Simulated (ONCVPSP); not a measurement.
Scattering properties, ONCV potential for neptunium

* Element: Np (Z = 93)
* Generator: ONCVPSP 4.0.1
* Type: optimised norm-conserving Vanderbilt (ONCV)
* Functional: PBE
* Relativity: scalar-relativistic
* Frozen core: [Xe] 4f14 5d10
* Valence charge: 15
* Reference configuration: 5f4 6s2 6p6 6d1 7s1.5 7p0.5
* Partial waves: 6s+7s: rc 2.10 bohr, ncon 4, nbas 7, qcut 4.8 1/bohr, 2 projectors; 6p+7p: rc 3.30 bohr, ncon 5, nbas 8, qcut 4.2 1/bohr, 2 projectors; 6d: rc 3.50 bohr, ncon 4, nbas 8, qcut 3.6 1/bohr, 2 projectors, debl 0.3 Ha; 5f: rc 1.90 bohr, ncon 4, nbas 9, qcut 10.5 1/bohr, local
* Local potential: the f channel
* Core correction: none

The phase is arctan(r·R′/R) of the radial function R(r), unwrapped; energies in Ha, scanned from -3 to 5 Ha. A pole is an energy at which the radial function vanishes at the test radius. The pseudo phase is shifted by a multiple of π to meet the all-electron one at the reference energy, and phase errors are pseudo minus all-electron; the curves can meet again beyond the range given. Levels narrower than the energy grid can be missing from the lists of poles. Where the grid stepped over a known ghost or core level, its pole and its step of π were put in at the level’s energy.

```
channel  radius (bohr)  reference energy (Ha)  poles, all-electron             poles, pseudo  unbroken range about the reference energy with phases within 0.05 rad  phase error 1 Ha above the reference energy (rad)
      s           2.13                  -0.18          -1.44, 4.95              -2.47, -1.44                                                             above -2.5                                             +0.002
      p           3.34                  -0.05    -0.86, 1.41, 4.77  -0.86, -0.34, 1.41, 4.52                                                            -0.3 to 2.6                                             +0.001
      d           3.55                  -0.10           0.14, 2.12          0.14, 2.11, 3.54                                                              below 3.0                                             -0.000
      f           1.93                  -0.18                 0.27                      0.29                                                              below 1.1                                             +0.031
```

Note: ghosts flagged at negative energy: s at -67.3 eV, p at -9.4 eV; GHOST(+) flagged for d at 96.9 eV. A true bound ghost makes a file unfit for plane-wave use.

Phases in the d channel:

| E (Ha) | all-electron | pseudo |
| --- | --- | --- |
| -2.98 | 1.438 | 1.438 |
| -2.76 | 1.431 | 1.431 |
| -2.54 | 1.424 | 1.424 |
| -2.32 | 1.416 | 1.416 |
| -2.10 | 1.406 | 1.406 |
| -1.88 | 1.395 | 1.395 |
| -1.66 | 1.380 | 1.380 |
| -1.44 | 1.361 | 1.361 |
| -1.22 | 1.335 | 1.335 |
| -1.00 | 1.298 | 1.298 |
| -0.78 | 1.237 | 1.237 |
| -0.56 | 1.110 | 1.110 |
| -0.34 | 0.651 | 0.651 |
| -0.12 | -1.048 | -1.048 |
| 0.10 | -1.532 | -1.532 |
| 0.32 | -1.715 | -1.715 |
| 0.54 | -1.918 | -1.918 |
| 0.76 | -2.484 | -2.484 |
| 0.98 | -3.923 | -3.923 |
| 1.20 | -4.392 | -4.392 |
| 1.42 | -4.541 | -4.541 |
| 1.64 | -4.617 | -4.618 |
| 1.86 | -4.667 | -4.668 |
| 2.08 | -4.707 | -4.707 |
| 2.30 | -4.742 | -4.743 |
| 2.52 | -4.780 | -4.782 |
| 2.74 | -4.829 | -4.835 |
| 2.96 | -4.907 | -4.931 |
| 3.18 | -5.088 | -5.300 |
| 3.40 | -5.947 | -7.524 |
| 3.62 | -7.341 | -8.016 |
| 3.84 | -7.612 | -10.249 |
| 4.06 | -7.707 | -10.756 |
| 4.28 | -7.756 | -10.856 |
| 4.50 | -7.788 | -10.903 |
| 4.72 | -7.812 | -10.934 |
| 4.94 | -7.832 | -10.956 |

The phases are scanned on a grid, which can step over a narrow ghost, so a range of agreement may be shorter than given.

Run time: the ONCVPSP run behind this took 8.2 s of wall time on one thread (processor not recorded).
